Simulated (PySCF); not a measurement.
Input for PySCF:
```python
from pyscf import gto, scf, dft

mol = gto.Mole()
mol.atom = '''
    I     0.000000    0.000000    0.000000
'''
mol.basis = 'def2-sv(p)'
mol.ecp = {'I': 'def2-sv(p)'}
mol.charge = 0
mol.spin = 1
mol.verbose = 4
mol.max_memory = 1800
mol.build()

mf = dft.UKS(mol)
mf.xc = 'b3lyp'
mf = mf.density_fit(auxbasis='def2-universal-jkfit')
mf.kernel()
```

**Question.** What does this run give for the HOMO energy, total energy, number of basis functions?

**Answer.** 
The HOMO energy is -7.47 eV. The total energy comes out as -297.7685 Eh. The number of basis functions is 26.

These values belong to the state on which the SCF converged, which isn't shown to be the lowest.
